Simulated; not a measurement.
Cartesian coordinates (Å):
SMILES: COCN
```xyz
11

C     -1.3706     0.2514     0.4721
O     -0.2983    -0.6105     0.7837
C      0.6709    -0.7301    -0.2553
N      1.4963     0.4171    -0.5054
H     -2.0885     0.1839     1.2878
H     -1.8649    -0.0478    -0.4621
H     -1.0502     1.2961     0.3782
H      1.3034    -1.5595     0.0584
H      0.1666    -0.9989    -1.1912
H      0.9854     1.1921    -0.9061
H      1.9664     0.7310     0.3346
```
Charge 0, spin multiplicity 1.

All values below come from frozen-core CCSD(T)/cc-pVTZ // B3LYP-D3(BJ)/def2-TZVP.

```yaml
HF energy: -209.18151 Ha
MP2 correlation energy: -0.80834 Ha
```

**Question.** Estimate the CCSD correlation energy, the (T) correction, the total energy and the T1 diagnostic.

**Answer.** 
```yaml
CCSD correlation energy: -0.84080 Ha
"(T) correction": -0.03169 Ha
CCSD(T) total energy: -210.05400 Ha
T1 diagnostic: 0.010
```
